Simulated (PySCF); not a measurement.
Simulated absorption spectrum

C6H4FNO2.
SMILES: `O=[N+]([O-])c1ccccc1F`

Level of theory: TDDFT PBE0/def2-SVPD, vertical, gas phase, core orbitals frozen in the response in PySCF 2.14.0, density-fitted response routines. Isolated species at its GFN2-xTB geometry, gas phase. Torsions of this conformer, `[O:1]=[N+:2]([O-:3])[c:4]1[cH:5][cH:6][cH:7][cH:8][c:9]1[F:10]`: O1–N2–C4–C5 -21°.

Computed states:

```
state  E (eV)       f
   S1    3.94  0.0089
   S2    4.46   0.012
   S3    4.52   0.027
   S4    5.18   0.180
   S5    6.06  0.0068
   S6    6.23   0.062
   S7    6.52   0.109
   S8    6.71   0.045
```

Each state is given a Gaussian of 0.5 eV full width at half maximum, with ε(max) = 2.175×10⁸ f / Δν̃ (Δν̃ the width in cm⁻¹). The width is an assumption, not a result. The curve ends short of the highest state used, and states not computed would add to its high-energy end.

Question: Give the broadened spectrum and its maxima.

Answer: 
| E (eV) | ε (L mol⁻¹ cm⁻¹) |
| --- | --- |
| 3.19 | 1 |
| 3.25 | 3 |
| 3.32 | 7 |
| 3.39 | 18 |
| 3.46 | 39 |
| 3.53 | 77 |
| 3.59 | 128 |
| 3.66 | 207 |
| 3.73 | 303 |
| 3.80 | 400 |
| 3.87 | 483 |
| 3.93 | 538 |
| 4.00 | 593 |
| 4.07 | 668 |
| 4.14 | 807 |
| 4.21 | 1039 |
| 4.28 | 1358 |
| 4.34 | 1658 |
| 4.41 | 1962 |
| 4.48 | 2138 |
| 4.55 | 2155 |
| 4.62 | 2077 |
| 4.68 | 2051 |
| 4.75 | 2256 |
| 4.82 | 2907 |
| 4.89 | 4102 |
| 4.96 | 5749 |
| 5.02 | 7290 |
| 5.09 | 8829 |
| 5.16 | 9654 |
| 5.23 | 9491 |
| 5.30 | 8377 |
| 5.36 | 6906 |
| 5.43 | 4988 |
| 5.50 | 3245 |
| 5.57 | 1926 |
| 5.64 | 1102 |
| 5.71 | 728 |
| 5.77 | 706 |
| 5.84 | 974 |
| 5.91 | 1517 |
| 5.98 | 2301 |
| 6.05 | 3274 |
| 6.11 | 4206 |

Maxima: 274 nm (4.52 eV), ε about 2200, made up of S2 (29%) and S3 (67%); 239 nm (5.18 eV), ε about 9700, made up of S4 (100%) (ε in L mol⁻¹ cm⁻¹; maxima over ε = 5, shares over 10%). At its high-energy end, 6.11 eV, the curve is still rising (ε about 4200, from S6 and S7).

Question: What would ε be at 5.18 eV, the highest of these maxima, with half the width (0.25 eV)?

Answer: About 19400 L mol⁻¹ cm⁻¹ against 9710, a factor of about 2.00; a lone state at its own centre would give exactly 2.

Question: On this curve, what absorbance would a 10⁻⁵ mol/L sample give at 365 nm over a 1 cm path?

Answer: 365 nm is 3.397 eV, where ε is about 19 L mol⁻¹ cm⁻¹, so A = ε c l ≈ 0.00019 (Beer–Lambert, with the gas-phase spectrum and the assumed width).

Question: Coming from long wavelengths, where does ε first pass 100 L mol⁻¹ cm⁻¹?

Answer: At about 348 nm (3.56 eV), 0.37 eV below S1.

Time: 51 s. Hardware: one thread, x86-64 server, no GPU, shared host.
